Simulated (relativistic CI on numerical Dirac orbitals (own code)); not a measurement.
**Energy levels of Og55+**

Computed by Dirac-Coulomb-Breit CI, separate exchange-only KLI orbitals for each configuration, a model potential for QED, unscaled Slater integrals (own radial code, finite nucleus).

CI space (outside the closed core [Kr] 4d10): 4f14 5s2 5p, 4f14 5s2 5d, 4f14 5s 5p2, 4f14 5p3, 4f14 5s2 5f, 4f14 5s 5p 5d, 4f14 5s2 5g, 4f14 5s 5p 5f, 4f14 5p 5d2, 4f12 5s2 5p3, 4f14 5s 5p 5g, 4f14 5s2 6s, 4f13 5s2 5p2, 4f14 5s 5d2, 4f14 5p2 5d, 4f13 5s 5p3. Levels of other configurations are missing.

The lowest level is 4f14 5s2 5p 2P°_1/2, with 100 % of that term; Hund's rules for 4f14 5s2 5p give 2P° with J = 1/2, in agreement.

```tsv
No.	Configuration	Term	J	E (10³ cm⁻¹)	%	Landé g	Lifetime (s)
1	4f14 5s2 5p	2P°	1/2	0.0	100	0.656	
2	5s 5p2(3P)	4P	1/2	1020.7	48	2.039	1.11e-11
3	4f14 5s2 5p	2P°	3/2	3192.3	100	1.327	5.59e-10
4	5s 5p2(3P)	4P	3/2	4090.6	87	1.612	5.64e-12
5	5s 5p2(1D)	2D	5/2	4165.9	64	1.332	2.61e-11
6	5s 5p2(1D)	2D	3/2	4251.4	56	1.035	1.43e-13
7	5s 5p2(3P)	2P	1/2	4259.7	68	1.306	9.84e-14
8	4f13 5p2(1S)	2F°	7/2	4356.3	38	1.132	
9	4f13 5p2(1S)	2F°	5/2	4766.1	42	0.845	7.99e-09
10	4f14 5s2 5d	2D	3/2	4784.6	98	0.798	7.45e-14
11	4f14 5p3	2P°	3/2	5275.7	48	1.321	1.98e-13
12	4f14 5s2 5d	2D	5/2	5290.6	99	1.196	6.68e-13
13	4f14 5s 5p 5d	4F°	3/2	5629.8	75	0.524	1.60e-12
14	4f14 5s 5p 5d	4F°	5/2	5705.5	39	1.017	7.71e-12
15	4f14 5s 5p 5d	4D°	1/2	5797.6	53	0.429	6.92e-14
16	4f14 5s 5p 5d	2P°	3/2	5808.8	32	1.229	6.34e-14
17	4f14 5s 5p 5d	4P°	5/2	6197.8	36	1.338	6.96e-13
18	4f14 5s 5p 5d	2F°	7/2	6261.5	40	1.235	7.84e-13
19	4f14 5s 5p 5d	2F°	5/2	6299.5	49	1.059	7.20e-13
20	4f14 5s 5p 5d	2P°	3/2	6313.8	39	1.123	4.99e-13
21	5p2(1S) 5d	2D	3/2	6789.0	43	0.788	2.89e-12
22	4f14 5s2 5f	2F°	5/2	7165.2	99	0.852	5.02e-13
23	4f14 5s2 5f	2F°	7/2	7317.8	99	1.139	7.10e-13
24	5s 5p2(3P)	4P	5/2	7318.1	64	1.450	3.92e-13
25	5p2(1S) 5d	2D	5/2	7349.5	35	1.196	6.91e-13
26	5s 5p2(1S)	2S	1/2	7447.0	67	1.968	1.47e-13
27	5s 5p2(3P)	2P	3/2	7460.8	58	1.195	6.76e-14
28	4f13 5p2(3P)	4F°	9/2	7519.8	51	1.236	3.50e-09
29	4f13 5p2(3P)	2F°	5/2	7532.9	45	0.999	5.67e-10
30	4f13 5p2(3P)	2G°	7/2	7551.2	42	1.120	2.41e-09
31	4f13 5p2(1D)	2H°	11/2	7553.7	66	1.142	5.62e-09
32	4f13 5p2(1D)	2P°	3/2	7555.4	59	1.122	4.63e-10
33	4f13 5p2(1D)	2D°	5/2	7566.1	70	1.168	1.19e-09
34	4f13 5p2(1D)	2F°	7/2	7579.4	68	1.173	1.50e-09
35	4f13 5p2(1D)	2G°	9/2	7588.3	73	1.119	5.20e-09
36	4f13 5p2(3P)	4F°	3/2	7911.8	76	0.504	2.88e-09
37	4f13 5p2(3P)	4G°	7/2	7943.0	45	1.034	3.94e-10
38	4f13 5p2(3P)	4G°	5/2	7949.4	49	0.840	1.58e-09
39	4f13 5p2(1D)	2P°	1/2	7954.8	67	0.427	5.09e-10
40	4f13 5p2(1D)	2H°	9/2	7958.4	62	0.986	5.66e-09
41	4f13 5p2(1D)	2D°	3/2	7982.7	61	0.955	4.32e-10
42	4f13 5p2(1D)	2G°	7/2	7988.6	62	0.974	5.82e-10
43	4f13 5p2(1D)	2F°	5/2	7995.7	53	1.023	3.66e-10
44	4f14 5s 5p 5f	4G	5/2	8054.3	65	0.714	4.45e-13
45	4f14 5s 5p 5f	4G	7/2	8120.6	40	0.996	4.82e-13
46	4f14 5s 5p 5f	2D	5/2	8157.0	29	1.055	4.65e-13
47	4f14 5s 5p 5f	4F	3/2	8165.4	47	0.655	4.00e-13
48	4f14 5s 5p 5f	4D	7/2	8220.2	37	1.217	7.29e-13
49	4f14 5s 5p 5f	2G	9/2	8284.4	41	1.182	7.94e-13
50	4f14 5s 5p 5f	2G	7/2	8307.0	43	1.065	7.05e-13
51	4f14 5s 5p 5f	2D	5/2	8321.6	43	1.069	5.93e-13
52	4f14 5p3	4S°	3/2	8415.5	55	1.455	7.12e-14
53	4f14 5p3	2D°	5/2	8432.0	96	1.188	9.27e-14
54	4f14 5s2 6s	2S	1/2	8465.7	100	1.996	5.32e-14
55	4f14 5p3	2P°	1/2	8494.0	97	0.658	8.59e-14
56	4f13 5s<3F°> 5p3(2P°)	4G	11/2	8529.9	53	1.270	1.11e-11
57	4f13 5s<1F°> 5p3(2P°)	2D	3/2	8550.5	43	0.846	1.04e-11
58	4f13 5s 5p3	2D	5/2	8555.5	23	1.143	4.80e-12
59	4f13 5s<3F°> 5p3(2P°)	4F	7/2	8564.2	30	1.225	4.46e-12
60	4f13 5s<3F°> 5p3(2P°)	4F	9/2	8565.6	39	1.239	6.11e-12
61	4f13 5s<3F°> 5p3(2P°)	2D	5/2	8662.8	33	1.105	1.01e-13
62	4f13 5s<3F°> 5p3(2P°)	2G	9/2	8662.9	35	1.145	1.00e-13
63	4f13 5s<3F°> 5p3(2P°)	2F	7/2	8687.6	41	1.113	9.77e-14
64	4f14 5s 5p 5d	4D°	5/2	8888.2	44	1.231	8.05e-14
65	4f14 5s 5p 5d	4D°	3/2	8888.4	45	1.267	8.82e-14
66	4f14 5s 5p 5d	4P°	1/2	8889.1	84	2.240	9.55e-14
67	4f14 5s 5p 5d	4F°	7/2	8923.8	43	1.218	9.49e-14
68	4f13 5s<3F°> 5p3(2P°)	4D	1/2	8926.3	61	-0.042	1.07e-11
69	4f13 5s<3F°> 5p3(2P°)	4D	3/2	8946.3	33	0.955	4.37e-12
70	4f13 5s<1F°> 5p3(2P°)	2G	9/2	8958.5	33	1.140	9.36e-12
```

Energies count from the lowest computed level; ° marks odd parity; lifetimes are radiative, by E1, M1, E2, M2 decay to levels of this space only; some are left blank where a channel outside the calculation adds to the decay or the decay crosses a small, uncertain gap. Percentages are summed over parent terms; the parents shown are those of the largest component, closed shells are left out there, and <> holds an intermediate term.

The mean weight of the leading LS term, summed over parents, in these 70 levels is 57 %, and that of the leading jj configuration (from the same eigenvectors) 99 %, so jj coupling describes them better and the LS labels are nominal.

At this charge energies of transitions that change n are usually good to better than 1 %, and those within a shell (Δn = 0) to a few per cent.

LS names give the leading component of a level, which can be under half, so a name can repeat, a term be missing and a line seem to break the LS rules.

Run time: the run behind this took 1.2 s of wall time on one thread (processor not recorded).
